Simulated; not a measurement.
Input:

```yaml
crystal:
  periodic: [false, false, false]
  atoms:
    - { symbol: B, position_ang: [0.0, 0.0, 0.0] }
    - { symbol: Cl, position_ang: [0.0, 0.0, 2.21] }
    - { symbol: H, position_ang: [1.0305, 0.0, -0.595] }
    - { symbol: F, position_ang: [-1.1431, 0.0, -0.66] }
    - { symbol: F, position_ang: [0.0677, -1.5359, 0.5108] }
    - { symbol: H, position_ang: [0.0526, -1.1933, 1.5499] }
basis:
  gaussian: { orbitals: def2-SVP }
hamiltonian:
  xc: pbe0
  dispersion: d4
relax:
  f_tol: 0.15
  max_steps: 25
  restrain:
    - { distance: [0, 4], at: 1.32, k: 30.0 }
    - { distance: [5, 1], at: 1.37, k: 30.0 }
    - { distance: [0, 1], at: 3.06, k: 30.0 }
    - { distance: [5, 4], at: 2.12, k: 30.0 }
```

Command:

```bash
$ dft run input.yaml --threads 2 --pin off --max-ram 3072MiB --backend cpu --events-out ev --progress --plain --runs-dir out
```

Hardware: 2 threads of Arm Neoverse V2 (shared host).

Question: Roughly how long does this run take, and how much memory?

Answer: 10 s, with a peak of 0.14 GiB, for 7 ionic steps.
